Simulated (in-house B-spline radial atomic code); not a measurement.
## RPA and G0W0 on LDA exchange-only: the francium ion Fr⁺

Configuration [Xe] 4f14 5d10 6s2 6p6, mean-field start LDA exchange-only. Computed with an all-electron radial atomic-structure program (B-spline basis): all electrons, scalar-relativistic (spin-free one-electron X2C), finite nucleus, each spin shell either full or empty, empty states to l = 9 with an (l + 1/2)⁻⁴ tail; G0W0 by contour deformation at full frequency.

Without the two-electron picture change, the correlation of inner shells comes somewhat too large for so heavy an element.

Spin-orbit coupling, left out, splits p levels strongly here.

Command:
```bash
python run_gw.py task.json out
```
Settings (radii: box in bohr, nucleus in fm):
```
Z                        87
electrons                86
configuration            [Xe] 4f14 5d10 6s2 6p6
hamiltonian              x2c
method                   lda,
lmax                     9
rms_radius               5.6951
spin_polarised           False
box_radius               23.78
intervals                69
```

Time taken, with all properties: 9.8 s on 1 thread of Arm Neoverse N1 (shared host).

Energies (hartree):

| term | value |
| --- | --- |
| mean-field total | -24241.95013 |
| Hartree-Fock functional on these orbitals | -24258.38521 |
| direct second order | -8.8033 |
| second-order exchange | 2.1608 |
| SOSEX correction | 2.0376 |

**Question.** What is the RPA correlation energy, and what remains with SOSEX?

**Answer.** RPA gives -7.74 hartree (-2.45 eV per electron); RPA + SOSEX gives -5.7024, and the second-order doubles -6.6426 hartree (no singles). RPA lacks exchange-type terms and so overcorrelates at short range.

Quasi-particle levels (eV):

| level | occupied | mean field | Σx - vxc | Σc | QP weight | G0W0 |
| --- | --- | --- | --- | --- | --- | --- |
| 6p | yes | -16.339 | -5.60 | ? | ? | ? |
| 7s | no | -5.290 | 2.07 | -0.92 | 0.968 | -4.140 |

G0W0 = mean field + (Σx - vxc) + Σc, with Σc (partial-wave tail included) taken at the quasi-particle energy. Only the outer levels were computed. Levels of low weight are left out.

**Question.** Where does G0W0 put 6p?

**Answer.** At -22.271 eV, with Σc = -0.33 eV and a quasi-particle weight of 0.884. The tabulated removal energy is 22.4 ± 1.9 eV (NIST, semi-empirical); the calculation leaves out spin-orbit coupling, Breit and QED terms, and what these don't explain is the method's own error.
